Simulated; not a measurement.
Lr20+, configuration [Hg] 5f3 (the NIST ground configuration). Method: non-relativistic Kohn-Sham, LDA (Slater exchange, Perdew-Wang correlation), spin-unpolarised, spherical densities, point nucleus; relativity is left out, which matters for an element this heavy; computed with a radial shooting solver on a logarithmic mesh with Libxc functionals.

X-ray form factor f0, the Fourier transform of the density (f0(0) = 83):

sin(theta)/lambda (1/angstrom),f0 (electrons)
0.05,82.697
0.1,81.803
0.15,80.360
0.2,78.436
0.25,76.115
0.3,73.488
0.4,67.697
0.5,61.736
0.6,56.079
0.8,46.540
1,39.440
1.25,32.976
1.5,27.941
2,20.074

Cost: the calculation behind this took 0.12 s of wall time on one thread (processor not recorded).
